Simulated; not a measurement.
Reactions of `N[SiH](N)[GeH3]`.

Gas-phase electronic energies from the program, PBE0-D4/def2-TZVP geometries. CCSD(T)/CBS is the MP2 limit (def2-TZVPP, def2-QZVPP) plus CCSD(T) − MP2 in def2-TZVPP, frozen cores. This one scheme is used for every species. DFT in def2-TZVPP. Elements past krypton have def2 core potentials. For Br, Ge, Sb, Se outer-core shells are correlated without core-valence functions, which leaves a few kJ/mol of doubt a bond. Scalar relativity is left out up to krypton. Each species was taken in one conformer, which may not be the lowest.

```tsv
reaction	CCSD/CBS(def2) (kcal/mol)	r2SCAN-D4 (kcal/mol)	PBE0-D4 (kcal/mol)	ωB97X-V (kcal/mol)	CCSD(T)/CBS(def2) (kcal/mol)
`N[SiH](N)[GeH3]` + `CS[SiH3]` → `N[SiH2]N` + `CS[SiH2][GeH3]`	-2.2	-1.8	-2.0	-1.9	-2.3
`N[SiH](N)[GeH3]` + `[SiH3][O][SbH2]` → `N[SiH](N)O[SiH3]` + `[GeH3][SbH2]`	-42.0	-41.3	-41.0	-40.3	-41.3
`N[SiH](N)[GeH3]` + `[NH2][GeH3]` → `[GeH3][NH][GeH3]` + `N[SiH2]N`	0.3	2.8	3.7	0.7	0.6
`N[SiH](N)[GeH3]` + `N[Si]1(F)CO1` → `F[Si]1([GeH3])CO1` + `N[SiH](N)N`	-0.1	-0.4	-0.5	-0.5	-0.5
`N[SiH](N)[GeH3]` + `BN(C)C=C` → `C[SiH](N)N` + `B[N]([GeH3])C=C`	-13.9	-11.9	-10.4	-12.7	-13.9
`N[SiH](N)[GeH3]` + `N[SiH](O)Br` → `N[SiH2][GeH3]` + `N[Si](N)(O)Br`	-3.6	-3.9	-4.0	-4.0	-3.5
`N[SiH](N)[GeH3]` + `C=C[Se]C=N` → `C=C[Se][GeH3]` + `N=C[SiH](N)N`	-16.9	-12.1	-13.0	-15.5	-16.0
`N[SiH](N)[GeH3]` + `C[Se]C=N` → `N=C[SiH](N)N` + `C[Se][GeH3]`	-16.5	-12.4	-13.1	-15.3	-15.7
`N[SiH](N)[GeH3]` + Cl₂ → `N[SiH](N)Cl` + `[Cl][GeH3]`	-85.0	-84.6	-82.2	-85.0	-83.8
`N[SiH](N)[GeH3]` + ethanol → `OC[CH2][GeH3]` + `N[SiH2]N`	6.0	8.4	8.9	6.8	6.1
```

Largest T1 diagnostic: 0.014, for `[SiH3][O][SbH2]`.

Wall-clock times of runs on species here (2 to 13 atoms): PBE0-D4/def2-TZVPP single point (28 runs), 0.6 to 9 s each on 2 to 4 threads, plus one NVIDIA H100 GPU for 2 of the runs; PBE0-D4/def2-TZVP vibrational analysis (21 runs), 4.2 s to 3.2 min each on 2 to 4 threads. They ran on various AMD EPYC, Arm Neoverse and Intel Xeon processors (where recorded). Some hosts and some GPUs were shared, and the program was a development build.
